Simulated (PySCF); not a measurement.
Isomers of C5H5NO. The calculation used TDDFT PBE0/def2-SVPD, vertical, gas phase, core orbitals frozen in the response in PySCF 2.14.0, density-fitted response routines. Geometries: GFN2-xTB; one conformer of each isolated species. Triplets are in the Tamm–Dancoff approximation.

Question: Rank by computed lowest singlet excitation energy, lowest first.
A. `C#C/C=C\NC=O`
B. `C=CO/C=C/C#N`
C. `c1ccn(c1)C=O`
D. `C=CO/C=C\C#N`
E. `[H]/N=C\C1=CCC1=O`
F. `N#C[C@H]1C=CCO1`
G. `CO[C@H]1C=C1C#N`

Answer: E (3.58 eV), G (4.38 eV), C (4.65 eV), A (4.99 eV), D (5.12 eV), B (5.32 eV), F (6.17 eV).

```csv
SMILES,S1 (eV),gap (eV),LUMO (eV),first f ≥ 0.01 (nm),α (au),S1 mainly
[H]/N=C\C1=CCC1=O,3.58,5.19,-2.27,229,68.1,H→L (92%)
CO[C@H]1C=C1C#N,4.38,5.85,-2.07,222,67.1,H→L (94%)
O=Cn1cccc1,4.65,5.61,-1.32,267,67.3,H→L (98%)
C#C/C=C\NC=O,4.99,5.44,-1.36,249,77.4,H→L (95%)
C=CO/C=C\C#N,5.12,5.71,-1.49,242,72.6,H→L (97%)
C=CO/C=C/C#N,5.32,5.83,-1.35,233,77.9,H→L (95%)
N#C[C@H]1C=CCO1,6.17,7.28,-0.59,201,61.8,H→L (85%)
```

H and L stand for HOMO and LUMO.

Run times: 7 timed runs behind this (TDDFT PBE0/def2-SVPD; inputs of 12 atoms) took 15 to 65 s of wall time each (median 22 s), on one thread of various Arm Neoverse and Intel Xeon processors (where recorded). Some hosts were shared with other jobs, which can slow a run.
